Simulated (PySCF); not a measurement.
## Partial charges of Hg(vinyl)2

Compound: Hg(vinyl)2, C4H6Hg (singlet state).
Geometry (PBE0-D3(BJ)/def2-SVP, Å), atoms numbered from 1 in this order:
```
atom  x, y, z in Å
Hg1   -0.296   -0.070    0.002
C2    -0.281   -0.064    2.080
C3     0.482   -0.861    2.836
H4    -0.946    0.639    2.601
H5     1.178   -1.595    2.412
H6     0.450   -0.822    3.933
C7    -0.310   -0.074   -2.076
C8     0.016    0.976   -2.839
H9    -0.611   -0.997   -2.591
H10    0.329    1.940   -2.421
H11   -0.012    0.926   -3.936
```

Density: PBE0/pcSseg-1 (def2-TZVP on Hg) (PySCF); schemes: Mulliken and ESP-fitted. Geometry: PBE0-D3(BJ)/def2-SVP; no solvent, vibrations or thermal averaging. Atoms past krypton carry effective core potentials; spin–orbit coupling is left out.

Give the atomic charges in each scheme.

In e; atoms taken as equivalent share a row and are averaged (×n: the atom named and its like, n in all):

| atom | environment | Mulliken | ESP-fitted |
| --- | --- | --- | --- |
| Hg1 | mercury bonded to 2 C | +0.566 | +0.556 |
| C2/C7 | carbon bonded to C, Hg and H | -0.482 | -0.481 |
| C3/C8 | carbon bonded to C and 2 H | -0.168 | -0.295 |
| H4/H9 | hydrogen on C2 | +0.128 | +0.187 |
| H5/H10 | hydrogen on C3 | +0.120 | +0.150 |
| H6 | hydrogen on C3 | +0.119 | +0.164 |
| H11 | hydrogen on C8 | +0.119 | +0.159 |

Mean size of the charges over all atoms: ESP-fitted 0.282 e, Mulliken 0.237 e. Each set sums to the total charge, 0, to within 0.001 e. The Mulliken scheme gives each basis function's population to the atom it is centred on and halves the overlap population of two atoms between them. The ESP scheme is a least-squares fit of atom-centred charges to the potential on four shells outside the van der Waals surface, with the total charge fixed.

Lowest charge. All schemes agree: Mulliken C2/C7 (-0.482); ESP-fitted C2/C7 (-0.481).

Highest charge. All schemes agree: Mulliken Hg1 (+0.566); ESP-fitted Hg1 (+0.556).

How many electrons does the ESP-fitted scheme count on C2?

Its own charge is -0.480 e, so Z − q = 6.480.

Sum the charges by element, for elements with more than one atom.

```csv
element,atoms,Mulliken,ESP-fitted
C,4,-1.301,-1.553
H,6,+0.735,+0.997
```

The PBE0/pcSseg-1 Hg:def2-TZVP NMR shielding run behind this (11 atoms in its input) took 11 s (wall time) on one thread (processor not recorded).
